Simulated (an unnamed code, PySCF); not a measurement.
Gas-phase reaction (SMILES): [O]=[Al][F] + Cl (HCl) → [O]=[Al][Cl] + F (HF); hydrogen chloride cleaves one Al-F bond, a model of a ligand-exchange step.

Each molecule is optimised on its own at B3LYP-D3(BJ)/def2-TZVP (unnamed code). Valence correlation only, unless marked. No spin-orbit coupling. Non-relativistic. CBS marks a two-point X^-3 extrapolation of the correlation energy; Hartree-Fock from the larger set. Thermal terms are rigid-rotor harmonic-oscillator values from B3LYP-D3(BJ) frequencies (PySCF) at 298.15 K and 1 atm. 1 Eh = 627.5095 kcal/mol.

| species | E, CCSD(T)/CBS(cc-pV(T+d)Z,cc-pV(Q+d)Z) (unnamed code) (Eh) | E, B3LYP-D3(BJ)/def2-TZVPD (unnamed code + dftd3) (Eh) | H - E (Eh) | G - E (Eh) |
|---|---|---|---|---|
| [O]=[Al][F] | -417.02486 | -417.66246 | 0.00982 | -0.01808 |
| Cl (HCl) | -460.37849 | -460.83744 | 0.01000 | -0.01120 |
| [O]=[Al][Cl] | -777.00755 | -778.00175 | 0.00922 | -0.02005 |
| F (HF) | -100.39146 | -100.49389 | 0.01259 | -0.00713 |

Task: Work out ΔE and ΔH, ΔG, ΔS and the equilibrium constant at 298.15 K at the first level, then ΔH at the second.

Result: 
1. ΔE = [(-777.00755) + (-100.39146)] - [(-417.02486) + (-460.37849)] = 0.00434 Eh = 2.7 kcal/mol at CCSD(T)/CBS(cc-pV(T+d)Z,cc-pV(Q+d)Z).
2. The terms H - E add up to 0.00199 Eh, so ΔH = (0.00434 + (0.00199))×627.5095 = 4.0 kcal/mol.
3. The terms G - E add up to 0.00210 Eh, so ΔG = 4.0 kcal/mol, and ΔS = (0.00199 - (0.00210))×627509.5/298.15 = -0.2 cal/(mol K).
4. log10 K = -ΔG/(RT ln 10) ≈ -3, with RT ln 10 = 1.3642 kcal/mol.
5. At B3LYP-D3(BJ)/def2-TZVPD the same steps give ΔE = 2.7 and ΔH = 3.9 kcal/mol, a shift of -0.1 from the first level.
6. These values are not checked against measurement here, since the tables used lack a sound gas-phase enthalpy of formation for at least one species.
